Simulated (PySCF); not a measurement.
## SMILES C(#N)C1=CC(C=O)=CC=C1, C8H5NO

Geometry (Å), atoms numbered from 1 in this order:
```xyz
15

N     3.891   -1.257   -0.075
C     2.818   -0.817   -0.072
C     1.495   -0.266   -0.068
C     1.318    1.128   -0.004
C     0.038    1.670    0.000
C    -1.071    0.829   -0.059
C    -0.901   -0.557   -0.122
C    -2.082   -1.453   -0.185
O    -2.016   -2.654   -0.242
C     0.382   -1.108   -0.126
H     2.195    1.776    0.041
H    -0.092    2.753    0.049
H    -2.082    1.248   -0.056
H    -3.069   -0.924   -0.176
H     0.490   -2.194   -0.176
```

The calculation used PySCF 2.14.0, quadratic response CAM-B3LYP/aug-cc-pVDZ first hyperpolarisability, Taylor convention, gas phase. Geometry: PBE0-D3(BJ)/def2-SVP.

Problem. Give the tensor of the static β(0;0,0) in the axes of these coordinates.

Solution. In au, Taylor convention; rows are the first index (the induced dipole):
|  | xx | yy | zz | xy | xz | yz |
| --- | --- | --- | --- | --- | --- | --- |
| x | +128.7 | +96.6 | +12.3 | +97.2 | +6.4 | +6.4 |
| y | +97.2 | -60.9 | -39.8 | +96.6 | +6.4 | +2.5 |
| z | +6.4 | +2.5 | -5.2 | +6.4 | +12.3 | -39.8 |

Norm of βᵢ = ⅓ Σⱼ (βᵢⱼⱼ + βⱼᵢⱼ + βⱼⱼᵢ): 237.7 au, hyper-Rayleigh value 110.2 au.

Timing: the PySCF run behind this (15 atoms in its input) needed 2 min of wall time on one thread of Arm Neoverse N1, with a peak memory of 1.2 GiB. The host was shared with other jobs.
